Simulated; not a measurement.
Species: Po80+. Configuration: [He] 2s2 (the NIST ground configuration).

Calculated with a radial shooting solver on a logarithmic mesh with Libxc functionals: non-relativistic Kohn-Sham, r2SCAN, spin-polarised, spherical densities, point nucleus; meta-GGA in the generalised Kohn-Sham scheme; relativity is left out, which matters for an element this heavy.

Energy parts (hartree):
part                       energy
total                  -8688.5711
kinetic                 8688.4489
electron-nucleus      -17507.6293
Hartree                  198.5591
exchange-correlation     -67.9498

Orbitals (lengths in bohr, moments of r in powers of bohr; <r^-3> diverges for s and p1/2; r(90%) holds 90 % of the orbital's charge):
[
 {"orbital": "1s", "occ.": "2", "eigenvalue (hartree)": "-3424.578", "r(90%)": "0.0319", "<r^4>": "4.644e-07", "<r^-3>": "-", "<r^2>": "0.0004302"},
 {"orbital": "2s", "occ.": "2", "eigenvalue (hartree)": "-832.1867", "r(90%)": "0.111", "<r^4>": "0.00006238", "<r^-3>": "-", "<r^2>": "0.006173"},
 {"orbital": "2p", "occ.": "0", "eigenvalue (hartree)": "-824.2374", "r(90%)": "0.0977", "<r^4>": "0.00003752", "<r^-3>": "23190", "<r^2>": "0.004477"},
 {"orbital": "3s", "occ.": "0", "eigenvalue (hartree)": "-361.2630", "r(90%)": "0.237", "<r^4>": "0.001359", "<r^-3>": "-", "<r^2>": "0.03071"}
]

The highest occupied level is 2s at -22645 eV. Summed over all electrons, <r^2> = 0.01321 bohr^2, which gives a Langevin (diamagnetic) susceptibility term of -0.0105 x 10^-6 cm^3/mol. For comparison, the ionisation energy in NIST's Atomic Spectra Database is 25990 eV (theoretical). In exact Kohn-Sham theory the highest level is minus the ionisation energy; the functional's error, spin-orbit coupling or QED terms that a run lacks, the filling of open shells and the uncertainty of a tabulated value can all part the two. Virial ratio -V/T = 2.00001. The electron density at the nucleus is 4.192e+05 e/bohr^3.

Timing: the run behind this needed 0.05 s of wall time on one thread (processor not recorded).
